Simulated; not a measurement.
Results at the PBE0-D4/def2-TZVP geometry: HOMO energy (PBE/def2-TZVPP) -6.08 eV; LUMO energy (PBE/def2-TZVPP) -1.09 eV; zero-point energy (PBE0-D4/def2-TZVP) 247.4 kJ/mol.

Each molecule was computed in one conformer, which needn't be the lowest.

(1) Which molecule gave them?
A. `C[CH2][SbH][SiH3]`
B. `C/C=C1\N[SiH2]1`
C. `C[SiH2][CH2][SbH2]`
D. `N=C(F)[SiH3]`

Answers

(1) C. The others give `C/C=C1\N[SiH2]1`: -4.85, -1.26, 240.6; `N=C(F)[SiH3]`: -6.83, -1.90, 127.0; `C[CH2][SbH][SiH3]`: -5.85, -1.19, 253.8.

Wall-clock times of runs on species here: PBE0-D4/def2-TZVP vibrational analysis (4 runs), 77 s to 3.1 min each. They ran on 2 to 4 threads of Arm Neoverse V2 or Intel Xeon Platinum 8488C. Shared hosts; development build.
